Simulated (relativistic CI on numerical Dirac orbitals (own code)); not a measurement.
**Sensitivity of the levels of No⁶⁹⁺ to α and to the nuclear radius**

These numbers are calculated, not measured: Dirac-Coulomb-Breit CI, separate exchange-only KLI orbitals for each configuration, derivatives by finite differences, unscaled Slater integrals, QED left out (own radial code, finite nucleus).

CI space (outside the closed core [Ar] 3d10): 4s2 4p3, 4s2 4p2 4d, 4s 4p4, 4s2 4p 4d2, 4p5, 4s2 4p2 4f, 4s 4p3 4d, 4s2 4p 4f2. Levels of other configurations are missing.

With x = (α/α₀)² − 1 an excitation energy changes as ω = ω₀ + qx; K = 2q/ω₀ is the relative enhancement. Terms are leading LS components, so labels can repeat. The field-shift factor is F = δν/δ⟨r²⟩ for the transition from the lowest level.

Lowest level 4s2 4p3 2P°_3/2.

```
             Level  ω₀ (cm⁻¹)   q (cm⁻¹)      K  F (GHz/fm²)
 4s2 4p2 4d 2D_3/2    2113866     162400  0.154          193
 4s2 4p2 4d 2D_5/2    3077253  1.086e+06  0.706          281
   4s2 4p3 4S°_3/2    4352425  6.809e+06   3.13        -6580
   4s2 4p3 2D°_5/2    4417413  6.786e+06   3.07        -6570
   4s2 4p3 2P°_1/2    4508708  6.805e+06   3.02        -6570
4s2 4p2 4f 2F°_5/2    5332093   1.11e+06  0.416          406
4s2 4p2 4f 2F°_7/2    5629128  1.359e+06  0.483          503
     4s 4p4 4P_5/2    5872438  7.254e+06   2.47       -39600
     4s 4p4 2S_1/2    6080467  7.252e+06   2.39       -38400
     4s 4p4 2P_3/2    6093278  7.216e+06   2.37       -36200
 4s2 4p2 4d 4F_5/2    6454891  6.963e+06   2.16        -6410
 4s2 4p2 4d 4D_1/2    6467553  6.971e+06   2.16        -6460
 4s2 4p2 4d 4F_3/2    6470209  6.975e+06   2.16        -7000
 4s2 4p2 4d 2G_7/2    6527303  6.958e+06   2.13        -6320
 4s2 4p2 4d 2D_5/2    6732242  6.974e+06   2.07        -6810
 4s2 4p2 4d 2D_3/2    6772932      7e+06   2.07        -9770
 4s2 4p2 4d 2P_1/2    6778202  6.991e+06   2.06        -8020
 4s2 4p2 4d 4D_7/2    7307762  7.872e+06   2.15        -6210
 4s2 4p2 4d 2G_9/2    7388240  7.862e+06   2.13        -6200
 4s2 4p2 4d 2P_3/2    7410735  7.891e+06   2.13        -6490
 4s2 4p2 4d 2F_5/2    7435050  7.891e+06   2.12        -6320
 4s2 4p2 4d 4P_5/2    7563152  7.867e+06   2.08        -6710
 4s2 4p2 4d 2F_7/2    7583837  7.883e+06   2.08        -6220
```

At this charge energies of transitions that change n are usually good to better than 1 %, and those within a shell (Δn = 0) to a few per cent.
